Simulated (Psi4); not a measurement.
Here is a job for Psi4.
```
memory 2 GB

molecule {
0 1
  F    -0.00000000   -0.00000000   -1.09952052
  Cl    0.00000000    0.00000000    0.58209910
}

set basis def2-tzvpp

energy('b3lyp')
print_variables()
```

Problem. What dipole moment does Psi4 with B3LYP/def2-TZVPP give?

Solution. 1.11 D

Problem. Estimate the total energy that B3LYP/def2-TZVPP returns for this input.

Solution. -560.0321 Eh

Problem. Give the nuclear repulsion energy at the level B3LYP/def2-TZVPP.

Solution. 48.1465 Eh

Problem. Give the number of basis functions at the level B3LYP/def2-TZVPP.

Solution. 73
